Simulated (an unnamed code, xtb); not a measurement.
Molecule: COOs, charge 0, multiplicity 3. SMILES: [O+]#[C-]->[Os]

Atoms: Os1, O2, C3. Bonds: Os1-C3, O2-C3.

Optimised bond lengths (Å) and angles (degrees) at several levels: GFN-FF with xtb; GFN1-xTB with xtb; GFN2-xTB with xtb; B3LYP-D3(BJ)/def2-TZVP with the unnamed code; PBE0/def2-TZVP with the unnamed code.

```
coordinate  GFN-FF  GFN1-xTB  GFN2-xTB  B3LYP-D3(BJ)/def2-TZVP  PBE0/def2-TZVP
----------  ------  --------  --------  ----------------------  --------------
Os1-C3       1.819     1.957     1.839                   1.789           1.774
O2-C3        1.141     1.142     1.165                   1.158           1.155
Os1-C3-O2    180.0     180.0     180.0                   180.0           180.0
```
